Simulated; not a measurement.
CH6AlFSi can be A, `C[SiH2][AlH][F]`, or B, `F[SiH2][CH2][AlH2]`.

Program: an electronic-structure code. Geometries: PBE0-D4/def2-TZVP. ΔE: electronic, gas phase. CBS: MP2 limit from def2 TZ/QZ plus the TZ coupled-cluster correction, frozen cores. Functionals use def2-TZVPP. B3LYP here is the variant with VWN-RPA as its local correlation; programs differ in this. Each species was taken in one conformer, which may not be the lowest.

A:

Z-matrix (Å, degrees):
```
C
Si 1 1.882
H 1 1.092 2 110.6
H 1 1.092 2 111.0 3 -120.0
H 1 1.092 2 111.0 3 120.0
Al 2 2.453 1 113.1 3 -179.7
H 2 1.493 1 109.7 3 58.4
H 2 1.493 1 109.6 3 -58.0
F 6 1.655 2 117.3 1 -177.8
H 6 1.586 2 127.4 1 2.4
```

B:

```xyz
10

F    -1.013    0.955    2.429
Si    0.070    0.381    1.393
C    -0.676    0.100   -0.266
Al    0.505   -0.606   -1.653
H     1.169    1.379    1.324
H     0.585   -0.887    1.971
H    -1.510   -0.602   -0.144
H    -1.075    1.058   -0.620
H     0.622   -2.173   -1.862
H     1.322    0.396   -2.572
```

Q: Which is lower in electronic energy at CCSD(T)/CBS, and by how much? (Estimate.)

A: Computed: A, by 38.1 kJ/mol.

Q: Give E(B) − E(A) in kJ/mol with LDA (SPW92), B3LYP-D4, B2PLYP, PBE0-D4, ωB97M-V, r2SCAN-D4, MP2/def2-TZVPP. (Estimate.)

A: Computed: LDA (SPW92) 47.2, B3LYP-D4 41.4, B2PLYP 39.0, PBE0-D4 47.3, ωB97M-V 30.7, r2SCAN-D4 41.1, MP2/def2-TZVPP 32.0. None reverses the order clearly.

Q: Does the order hold for the free energy at 298.15 K (harmonic terms from PBE0-D4)? (Estimate.)

A: The calculation gave: Yes: G(B) − G(A) = +31.9 kJ/mol, for one conformer each. Modes under 60 cm⁻¹, often nearly free rotors, make the harmonic entropy too high.

Largest T1 diagnostic: 0.012.

Leaving LDA and LC-ωPBE aside and taking each functional with its dispersion term where it has one, the values, not all of them listed here, spread over 22.5 kJ/mol, from B97M-V to PBE-D4. LDA lies −7.3 kJ/mol from PBE without D4. From PBE to PBE0 (25 % exact exchange), in def2-TZVPP and without D4, E(B) − E(A) moves by −6.3 kJ/mol.

Wall times of runs on species here (10 atoms): PBE-D4/def2-TZVPP single point (2 runs), 3.6 to 3.8 s each; PBE0-D4/def2-TZVPP single point (2 runs), 4.1 to 4.3 s each; r2SCAN-D4/def2-TZVPP single point (2 runs), 6.5 to 8 s each; B97M-V/def2-TZVPP single point (2 runs), 13 s each; PBE0-D4/def2-TZVP relaxation (2 runs), 28 to 46 s each; PBE0-D4/def2-TZVP vibrational analysis (2 runs), 2.8 to 2.9 min each. They ran on 2 threads of Arm Neoverse V1. The hosts were shared with other jobs. The program was a development build.
